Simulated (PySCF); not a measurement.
PySCF input file for ethenoxy(methyl)silane (C3H8OSi), SMILES C=CO[SiH2]C, PBE/def2-TZVP. Geometry: B3LYP-D3(BJ)/def2-SVP. Other conformers were not sampled.

```python
import numpy as np
from pyscf import gto, scf, dft, lo
from pyscf.data import radii
from pyscf.prop.polarizability import rks as pol

mol = gto.M(
    atom='''
    C    -0.48238847    2.42749006   -0.00000000
    C     0.64193886    1.70198468    0.00000000
    O     0.74036120    0.35217681   -0.00000001
    Si   -0.51344533   -0.78154572    0.00000000
    C     0.30952838   -2.45676452    0.00000000
    H    -1.47778208    1.97535945   -0.00000001
    H    -0.41960408    3.51654585    0.00000000
    H     1.62900371    2.17814905    0.00000001
    H    -1.35927858   -0.58202790   -1.21280688
    H    -1.35927859   -0.58202790    1.21280688
    H     0.94265858   -2.58011492   -0.89254570
    H    -0.44750511   -3.25780443   -0.00000000
    H     0.94265858   -2.58011492    0.89254569
    ''',
    basis='def2-TZVP',
    charge=0,
    spin=0,
    symmetry=True,
    max_memory=1600,
    verbose=4,
)
mf = dft.RKS(mol, xc='pbe').density_fit(auxbasis='def2-universal-jkfit')
mf.grids.level = 3
mf.conv_tol = 1e-10
mf.max_cycle = 100
mf.kernel()
mf.analyze()

# [left out here: the lines that compute and print the populations, bond orders and multipoles]
```

Log of the run:

```
PySCF version 2.14.0

[INPUT] verbose = 4
[INPUT] num. atoms = 13
[INPUT] num. electrons = 48
[INPUT] charge = 0
[INPUT] spin (= nelec alpha-beta = 2S) = 0
[INPUT] symmetry True subgroup None
[INPUT] Mole.unit = angstrom
[INPUT] Symbol           X                Y                Z      unit          X                Y                Z       unit  Magmom
[INPUT]  1 C     -0.482388470000   2.427490060000   0.000000000000 AA   -0.911582093948   4.587291383504   0.000000000000 Bohr   0.0
[INPUT]  2 C      0.641938860000   1.701984680000   0.000000000000 AA    1.213088634116   3.216284913406   0.000000000000 Bohr   0.0
[INPUT]  3 O      0.740361200000   0.352176810000  -0.000000010000 AA    1.399079901254   0.665517718323  -0.000000018897 Bohr   0.0
[INPUT]  4 Si    -0.513445330000  -0.781545720000   0.000000000000 AA   -0.970271053637  -1.476907364626   0.000000000000 Bohr   0.0
[INPUT]  5 C      0.309528380000  -2.456764520000   0.000000000000 AA    0.584923865980  -4.642612095349   0.000000000000 Bohr   0.0
[INPUT]  6 H     -1.477782080000   1.975359450000  -0.000000010000 AA   -2.792603402990   3.732888358071  -0.000000018897 Bohr   0.0
[INPUT]  7 H     -0.419604080000   3.516545850000   0.000000000000 AA   -0.792936791950   6.645308560976   0.000000000000 Bohr   0.0
[INPUT]  8 H      1.629003710000   2.178149050000   0.000000010000 AA    3.078370867800   4.116105162982   0.000000018897 Bohr   0.0
[INPUT]  9 H     -1.359278580000  -0.582027900000  -1.212806880000 AA   -2.568664243188  -1.099873327856  -2.291872845188 Bohr   0.0
[INPUT] 10 H     -1.359278590000  -0.582027900000   1.212806880000 AA   -2.568664262085  -1.099873327856   2.291872845188 Bohr   0.0
[INPUT] 11 H      0.942658580000  -2.580114920000  -0.892545700000 AA    1.781366545171  -4.875710568704  -1.686666926658 Bohr   0.0
[INPUT] 12 H     -0.447505110000  -3.257804430000   0.000000000000 AA   -0.845662097243  -6.156358140095   0.000000000000 Bohr   0.0
[...]
MO #184 (A' #122), energy= 4.26387917044924 occ= 0
MO #185 (A' #123), energy= 4.27012426199424 occ= 0
MO #186 (A' #124), energy= 4.38327155189346 occ= 0
MO #187 (A' #125), energy= 4.51516710350397 occ= 0
MO #188 (A' #126), energy= 4.54032938302528 occ= 0
MO #189 (A' #127), energy= 4.76889958618343 occ= 0
MO #190 (A" #63), energy= 5.04921251592243 occ= 0
MO #191 (A' #128), energy= 5.07055664040914 occ= 0
MO #192 (A" #64), energy= 5.26014966669532 occ= 0
MO #193 (A' #129), energy= 5.3192264124357 occ= 0
MO #194 (A" #65), energy= 5.70889276077082 occ= 0
MO #195 (A' #130), energy= 5.94042374258805 occ= 0
MO #196 (A' #131), energy= 6.0413036988605 occ= 0
MO #197 (A" #66), energy= 6.04334556712792 occ= 0
MO #198 (A' #132), energy= 6.3081270314358 occ= 0
MO #199 (A" #67), energy= 6.3649606221313 occ= 0
MO #200 (A' #133), energy= 6.43822418432213 occ= 0
MO #201 (A' #134), energy= 6.5917526441858 occ= 0
MO #202 (A" #68), energy= 6.65070219106225 occ= 0
MO #203 (A' #135), energy= 6.94359978404337 occ= 0
MO #204 (A' #136), energy= 6.99336815941358 occ= 0
MO #205 (A' #137), energy= 11.2831551982643 occ= 0
MO #206 (A' #138), energy= 21.8538296763031 occ= 0
MO #207 (A' #139), energy= 21.9226459226615 occ= 0
MO #208 (A' #140), energy= 22.4746503713524 occ= 0
MO #209 (A' #141), energy= 43.5090962911886 occ= 0
 ** Mulliken pop on meta-lowdin orthogonal AOs  **
 ** Mulliken pop  **
pop of  0 C 1s            1.99985
pop of  0 C 2s            1.02344
pop of  0 C 3s            0.00362
pop of  0 C 4s            0.00052
pop of  0 C 5s            0.00006
pop of  0 C 2px           1.07302
pop of  0 C 2py           1.10654
pop of  0 C 2pz           1.12849
pop of  0 C 3px           0.00516
pop of  0 C 3py           0.00341
pop of  0 C 3pz           0.00698
pop of  0 C 4px           0.00073
pop of  0 C 4py           0.00065
pop of  0 C 4pz           0.00083
pop of  0 C 3dxy          0.00196
pop of  0 C 3dyz          0.00013
pop of  0 C 3dz^2         0.00216
pop of  0 C 3dxz          0.00032
pop of  0 C 3dx2-y2       0.00068
pop of  0 C 4dxy          0.00012
pop of  0 C 4dyz          0.00006
pop of  0 C 4dz^2         0.00010
pop of  0 C 4dxz          0.00010
pop of  0 C 4dx2-y2       0.00049
pop of  0 C 4f-3          0.00107
pop of  0 C 4f-2          0.00000
pop of  0 C 4f-1          0.00048
pop of  0 C 4f+0          0.00030
pop of  0 C 4f+1          0.00048
pop of  0 C 4f+2          0.00003
pop of  0 C 4f+3          0.00012
pop of  1 C 1s            1.99986
pop of  1 C 2s            0.95673
pop of  1 C 3s            0.00475
pop of  1 C 4s            0.00089
pop of  1 C 5s            0.00016
pop of  1 C 2px           1.10691
pop of  1 C 2py           0.80873
pop of  1 C 2pz           1.00129
pop of  1 C 3px           0.00634
pop of  1 C 3py           0.00863
pop of  1 C 3pz           0.00113
pop of  1 C 4px           0.00075
pop of  1 C 4py           0.00083
pop of  1 C 4pz           0.00044
pop of  1 C 3dxy          0.00292
pop of  1 C 3dyz          0.00304
pop of  1 C 3dz^2         0.00191
pop of  1 C 3dxz          0.00052
pop of  1 C 3dx2-y2       0.00167
pop of  1 C 4dxy          0.00041
pop of  1 C 4dyz          0.00003
pop of  1 C 4dz^2         0.00010
pop of  1 C 4dxz          0.00007
pop of  1 C 4dx2-y2       0.00046
pop of  1 C 4f-3          0.00098
pop of  1 C 4f-2          0.00002
pop of  1 C 4f-1          0.00054
pop of  1 C 4f+0          0.00034
pop of  1 C 4f+1          0.00066
pop of  1 C 4f+2          0.00001
pop of  1 C 4f+3          0.00017
pop of  2 O 1s            1.99993
pop of  2 O 2s            1.59758
pop of  2 O 3s            0.00335
pop of  2 O 4s            0.00076
pop of  2 O 5s            0.00007
pop of  2 O 2px           1.75548
pop of  2 O 2py           1.36896
pop of  2 O 2pz           1.77398
pop of  2 O 3px           0.00493
pop of  2 O 3py           0.00310
pop of  2 O 3pz           0.00419
pop of  2 O 4px           0.00082
pop of  2 O 4py           0.00023
pop of  2 O 4pz           0.00039
pop of  2 O 3dxy          0.00235
pop of  2 O 3dyz          0.00039
pop of  2 O 3dz^2         0.00213
pop of  2 O 3dxz          0.00141
pop of  2 O 3dx2-y2       0.00257
pop of  2 O 4dxy          0.00034
pop of  2 O 4dyz          0.00004
pop of  2 O 4dz^2         0.00030
pop of  2 O 4dxz          0.00017
pop of  2 O 4dx2-y2       0.00017
pop of  2 O 4f-3          0.00038
pop of  2 O 4f-2          0.00005
pop of  2 O 4f-1          0.00024
pop of  2 O 4f+0          0.00017
pop of  2 O 4f+1          0.00010
pop of  2 O 4f+2          0.00007
pop of  2 O 4f+3          0.00019
pop of  3 Si 1s           1.99998
pop of  3 Si 2s           1.99956
pop of  3 Si 3s           1.02210
pop of  3 Si 4s           0.00435
pop of  3 Si 5s           0.00036
pop of  3 Si 2px          1.99978
pop of  3 Si 2py          1.99979
pop of  3 Si 2pz          1.99979
pop of  3 Si 3px          0.62802
pop of  3 Si 3py          0.59041
pop of  3 Si 3pz          0.85301
pop of  3 Si 4px          0.00962
pop of  3 Si 4py          0.00544
pop of  3 Si 4pz          0.00921
pop of  3 Si 5px          0.00143
pop of  3 Si 5py          0.00174
pop of  3 Si 5pz          0.00061
pop of  3 Si 6px          0.00014
pop of  3 Si 6py          0.00017
pop of  3 Si 6pz          0.00008
pop of  3 Si 3dxy         0.00678
pop of  3 Si 3dyz         0.00541
pop of  3 Si 3dz^2        0.00472
pop of  3 Si 3dxz         0.01424
pop of  3 Si 3dx2-y2      0.00783
pop of  3 Si 4dxy         0.00235
pop of  3 Si 4dyz         0.00087
pop of  3 Si 4dz^2        0.00166
pop of  3 Si 4dxz         0.00293
pop of  3 Si 4dx2-y2      0.00230
pop of  3 Si 4f-3         0.00042
pop of  3 Si 4f-2         0.00009
pop of  3 Si 4f-1         0.00014
pop of  3 Si 4f+0         0.00015
pop of  3 Si 4f+1         0.00108
pop of  3 Si 4f+2         0.00046
pop of  3 Si 4f+3         0.00058
pop of  4 C 1s            1.99985
pop of  4 C 2s            1.08301
pop of  4 C 3s            0.00166
pop of  4 C 4s            0.00292
pop of  4 C 5s            0.00022
pop of  4 C 2px           1.15383
pop of  4 C 2py           1.20184
pop of  4 C 2pz           1.14538
pop of  4 C 3px           0.00193
pop of  4 C 3py           0.00146
pop of  4 C 3pz           0.00145
pop of  4 C 4px           0.00024
pop of  4 C 4py           0.00046
pop of  4 C 4pz           0.00029
pop of  4 C 3dxy          0.00114
pop of  4 C 3dyz          0.00013
pop of  4 C 3dz^2         0.00101
pop of  4 C 3dxz          0.00088
pop of  4 C 3dx2-y2       0.00048
pop of  4 C 4dxy          0.00033
pop of  4 C 4dyz          0.00029
pop of  4 C 4dz^2         0.00006
pop of  4 C 4dxz          0.00034
pop of  4 C 4dx2-y2       0.00028
pop of  4 C 4f-3          0.00019
pop of  4 C 4f-2          0.00004
pop of  4 C 4f-1          0.00006
pop of  4 C 4f+0          0.00001
pop of  4 C 4f+1          0.00134
pop of  4 C 4f+2          0.00005
pop of  4 C 4f+3          0.00064
pop of  5 H 1s            0.86908
pop of  5 H 2s            0.00420
pop of  5 H 3s            0.00239
pop of  5 H 2px           0.00065
pop of  5 H 2py           0.00009
pop of  5 H 2pz           0.00035
pop of  6 H 1s            0.85862
pop of  6 H 2s            0.00467
pop of  6 H 3s            0.00257
pop of  6 H 2px           0.00003
pop of  6 H 2py           0.00066
pop of  6 H 2pz           0.00036
pop of  7 H 1s            0.86740
pop of  7 H 2s            0.00567
pop of  7 H 3s            0.00300
pop of  7 H 2px           0.00073
pop of  7 H 2py           0.00035
pop of  7 H 2pz           0.00019
pop of  8 H 1s            1.10101
pop of  8 H 2s            0.00362
pop of  8 H 3s            0.00108
pop of  8 H 2px           0.00109
pop of  8 H 2py           0.00026
pop of  8 H 2pz           0.00264
pop of  9 H 1s            1.10101
pop of  9 H 2s            0.00362
pop of  9 H 3s            0.00108
pop of  9 H 2px           0.00109
pop of  9 H 2py           0.00026
pop of  9 H 2pz           0.00264
pop of  10 H 1s           0.85352
pop of  10 H 2s           0.00404
pop of  10 H 3s           0.00243
pop of  10 H 2px          0.00021
pop of  10 H 2py          0.00011
pop of  10 H 2pz          0.00033
pop of  11 H 1s           0.85435
pop of  11 H 2s           0.00353
pop of  11 H 3s           0.00232
pop of  11 H 2px          0.00027
pop of  11 H 2py          0.00040
pop of  11 H 2pz          0.00003
pop of  12 H 1s           0.85352
pop of  12 H 2s           0.00404
pop of  12 H 3s           0.00243
pop of  12 H 2px          0.00021
pop of  12 H 2py          0.00011
pop of  12 H 2pz          0.00033
 [note: PySCF takes these on meta-Lowdin orbitals]
 ** Mulliken atomic charges  **
charge of    0C =     -0.36189
charge of    1C =      0.08873
charge of    2O =     -0.52482
charge of    3Si =      0.82240
charge of    4C =     -0.60181
charge of    5H =      0.12323
charge of    6H =      0.13309
charge of    7H =      0.12266
charge of    8H =     -0.10971
charge of    9H =     -0.10971
charge of   10H =      0.13937
charge of   11H =      0.13910
charge of   12H =      0.13937
Dipole moment(X, Y, Z, Debye): -0.00192, -0.96907,  0.00000
Mulliken charges [-0.3227  0.0337 -0.2619  0.3168 -0.4554  0.1265  0.116   0.1067 -0.0369
 -0.0369  0.1403  0.1336  0.1403] spin [0. 0. 0. 0. 0. 0. 0. 0. 0. 0. 0. 0. 0.]
lowdin charges [-0.2756 -0.3322  0.1555  0.185  -0.4613  0.1244  0.1288  0.1329 -0.0323
 -0.0323  0.1357  0.1357  0.1357] spin [0. 0. 0. 0. 0. 0. 0. 0. 0. 0. 0. 0. 0.]
meta_lowdin charges [-0.3619  0.0887 -0.5248  0.8224 -0.6018  0.1232  0.1331  0.1227 -0.1097
 -0.1097  0.1394  0.1391  0.1394] spin [0. 0. 0. 0. 0. 0. 0. 0. 0. 0. 0. 0. 0.]
IAO charges [-0.4202  0.0595 -0.5521  0.9629 -0.7381  0.1497  0.1625  0.153  -0.1401
 -0.1401  0.1681  0.1669  0.1681] spin [0. 0. 0. 0. 0. 0. 0. 0. 0. 0. 0. 0. 0.]
bond order C1-C2: Mayer 1.854, Wiberg (Lowdin) 2.181
bond order C1-O3: Mayer 0.048, Wiberg (Lowdin) 0.215
bond order C2-O3: Mayer 1.131, Wiberg (Lowdin) 1.664
bond order C2-Si4: Mayer 0.030, Wiberg (Lowdin) 0.196
bond order O3-Si4: Mayer 1.087, Wiberg (Lowdin) 1.421
bond order Si4-C5: Mayer 1.032, Wiberg (Lowdin) 1.264
bond order C1-H6: Mayer 0.950, Wiberg (Lowdin) 0.881
bond order C2-H6: Mayer 0.004, Wiberg (Lowdin) 0.116
bond order C1-H7: Mayer 0.940, Wiberg (Lowdin) 0.884
bond order C2-H7: Mayer 0.026, Wiberg (Lowdin) 0.129
bond order C1-H8: Mayer -0.015, Wiberg (Lowdin) 0.111
bond order C2-H8: Mayer 0.962, Wiberg (Lowdin) 0.854
bond order Si4-H9: Mayer 0.927, Wiberg (Lowdin) 0.921
bond order Si4-H10: Mayer 0.927, Wiberg (Lowdin) 0.921
bond order C5-H11: Mayer 0.942, Wiberg (Lowdin) 0.897
bond order C5-H12: Mayer 0.939, Wiberg (Lowdin) 0.896
bond order C5-H13: Mayer 0.942, Wiberg (Lowdin) 0.897
dipole / D [-0.0019 -0.9691  0.    ] traceless quadrupole (Buckingham) / D A [[-0.2849  1.4713  0.    ]
 [ 1.4713  4.4447  0.    ]
 [ 0.      0.     -4.1598]]
ESP charges [-0.602   0.0647 -0.3005  0.7168 -0.8519  0.2046  0.2141  0.1377 -0.1289
 -0.1289  0.2285  0.2174  0.2285]
Isotropic polarizability 68.1234439444
Polarizability anisotropy 29.0055540021
 [note: in bohr^3; PySCF takes this from the diagonal elements only. The xy element is -5.78 in this frame, so the rotation-invariant anisotropy is larger]
```

The run converged.
